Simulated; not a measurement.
`[CH3][Al]([SiH3])[O][SiH3]` and `[CH3][Al]([Cl])[O][SiH3]` differ in one atom or group.

PBE0-D4/def2-TZVP geometries, multiplicity 1. Each molecule was computed in one conformer, which needn't be the lowest.

```csv
property,`[CH3][Al]([SiH3])[O][SiH3]`
HOMO–LUMO gap (ωB97M-V/def2-TZVPP) / eV,9.75
LUMO energy (ωB97M-V/def2-TZVPP) / eV,0.39
HOMO–LUMO gap (PBE0/def2-TZVPP) / eV,6.09
HOMO–LUMO gap (B3LYP/def2-TZVPP) / eV,5.71
LUMO energy (B3LYP/def2-TZVPP) / eV,-1.43
size of the dipole moment (B3LYP/def2-TZVPP) / D,1.16
```

**Question.** Give the same properties after the change, and the shifts. (An estimate is asked.)

**Answer.** The calculation gave: 
| property | `[CH3][Al]([Cl])[O][SiH3]` | shift |
| --- | --- | --- |
| HOMO–LUMO gap (ωB97M-V/def2-TZVPP) / eV | 12.01 | 2.26 |
| LUMO energy (ωB97M-V/def2-TZVPP) / eV | 1.04 | 0.65 |
| HOMO–LUMO gap (PBE0/def2-TZVPP) / eV | 8.21 | 2.12 |
| HOMO–LUMO gap (B3LYP/def2-TZVPP) / eV | 7.72 | 2.01 |
| LUMO energy (B3LYP/def2-TZVPP) / eV | -0.76 | 0.67 |
| size of the dipole moment (B3LYP/def2-TZVPP) / D | 1.64 | 0.48 |

With PBE0 the HOMO falls by 1.36 eV and the LUMO rises by 0.76 eV, so the gap widens by about 2.12 eV. PBE moves the HOMO by -1.07 eV and ωB97M-V by -1.59 eV. Dipoles are sizes alone; their direction can turn.

B3LYP here is the variant with VWN-RPA as its local correlation; programs differ in this.

Positive LUMOs are unbound, so they and the gaps depend on the basis.

Wall-clock times of runs on species here (11 to 14 atoms): PBE0-D4/def2-TZVPP single point (2 runs), 4.2 to 4.7 s each; B97M-V/def2-TZVPP single point (2 runs), 5.5 to 9 s each; PBE0-D4/def2-TZVP vibrational analysis (2 runs), 2.1 to 3.7 min each; PBE0-D4/def2-TZVP relaxation (2 runs), 2.9 to 3.7 min each. They ran on 4 threads of Intel Xeon Platinum 8259CL (where recorded). Some hosts were shared, so the times are rough. The program was a development build.
